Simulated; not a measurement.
The structure below was handed to an optimiser as a first guess. Sn(OH)3 (intended: SMILES [OH][Sn]([OH])[OH]), flat 2D drawing taken as the geometry.

```xyz
7

Sn    -0.1605    -0.1743     0.0000
O     -2.1623    -0.8000     0.0000
H     -2.8668    -0.1512     0.0000
O      1.3822    -1.5951     0.0000
H      2.2974    -1.3090     0.0000
O      0.2985     1.8721     0.0000
H      1.2114     2.1575     0.0000
```
Charge 0, spin multiplicity 2.

What does the optimisation end at, by B3LYP (VWN5)-D3(BJ)/def2-TZVP with def2 ECPs, unrestricted as run?

After 12 energy evaluations the energy has fallen by 8.46 kcal/mol and the intended bonds are there. The end point (Cs): first-order saddle, 140i cm⁻¹. The lowest imaginary mode moves mainly O4, O6, H7, H5. The symmetry of the start probably held the run here.
Followed downhill from there, the structure relaxes by a further 13.4 kcal/mol and now the bonds are those of the previous point (now against before: O–Sn 1.99 against 1.96/2.05/2.06 Å; sorted bond angles differing by up to 67°, as the planar T shape becomes a pyramid). The end point (C3): minimum.

Final geometry:
Bonds (Å): Sn1–O2 1.993, Sn1–O4 1.993, Sn1–O6 1.993, O2–H3 0.966, O4–H5 0.966, O6–H7 0.966; angles (°): O2–Sn1–O4 105.5, O2–Sn1–O6 105.5, O4–Sn1–O6 105.5, Sn1–O2–H3 112.7, Sn1–O4–H5 112.7, Sn1–O6–H7 112.7.

At the end point <S²> = 0.76. Spin–orbit coupling is left out, which matters for heavy atoms. Bonds are judged by distance (1.2 times the sum of covalent radii, 1.32 for bridging hydrogen, 1.5 where pieces are held stiffly; atoms across a flat four-ring of two O, N, S or halogen bridges, and doubly bridged s-block atoms, are not joined).
